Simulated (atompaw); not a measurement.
# Cutoff test, Sn, PAW (atompaw)

| Item | Value |
| --- | --- |
| Element | tin |
| Generator | atompaw 4.2.0.5 |
| Type | PAW |
| Functional | PBE |
| Relativity | scalar-relativistic |
| Frozen core | [Kr] 4d10 |
| Valence charge | 4 |
| Reference configuration | 5s1 5p3 |
| Partial waves | 5s (bound): rc 2.50 bohr; 5s channel at -0.45 Ry: rc 2.50 bohr; 5p (bound): rc 2.50 bohr; 5p channel at 2.15 Ry: rc 2.35 bohr; 5d channel at -0.05 Ry: rc 2.50 bohr; 5d channel at 2 Ry: rc 2.50 bohr |
| Local potential | bessel scheme, radius 1.80 bohr |
| Core correction | smooth core density matched at 2.50 bohr |
| Augmentation charge | sinc compensation charge, radius 2.25 bohr; PAW radius 2.50 bohr; waves and projectors: custom polynom vanderbiltortho |

The pseudo-atom Hamiltonian at the reference potential is diagonalised in spherical Bessel functions j_l(qr) that vanish at 20 bohr, with q² up to the cutoff. All-electron valence levels (Ry): 5s -0.8390, 5p -0.3173.

Task: How do the lowest levels (Ry) of each channel move with the cutoff, and are there ghosts?

Result:

| cutoff (Ry) | s #1 | s #2 | p #1 | p #2 | d #1 | f #1 | f #2 | Σ f·Δε (mRy) |
| --- | --- | --- | --- | --- | --- | --- | --- | --- |
| 8 | -0.8386 | -0.0392 | -0.3166 | 0.0203 | 0.0436 | 0.1054 | 0.2225 | 2.5 |
| 10 | -0.8389 | -0.0392 | -0.3170 | 0.0203 | 0.0436 | 0.1054 | 0.2225 | 1.0 |
| 12 | -0.8389 | -0.0392 | -0.3172 | 0.0203 | -0.2564 | 0.1054 | 0.2225 | 0.3 |
| 15 | -0.8389 | -0.0392 | -0.3173 | 0.0203 | -0.8331 | 0.1054 | 0.2225 | 0.2 |
| 18 | -0.8390 | -0.0392 | -0.3173 | 0.0203 | -1.1430 | 0.1054 | 0.2225 | 0.1 |
| 400 | -0.8390 | -0.0392 | -0.3173 | 0.0203 | -1.2205 | 0.1054 | 0.2225 | 0.0 |

Result: ghost state, extra bound levels that the all-electron valence spectrum of the same l lacks: d at -16.6 eV (a true bound ghost makes a file unfit for plane-wave use); 10 mRy is reached at 6 Ry and 1 mRy at 12 Ry.

Time and hardware: the atompaw run behind this needed 3.7 s of wall time on one thread (processor not recorded).
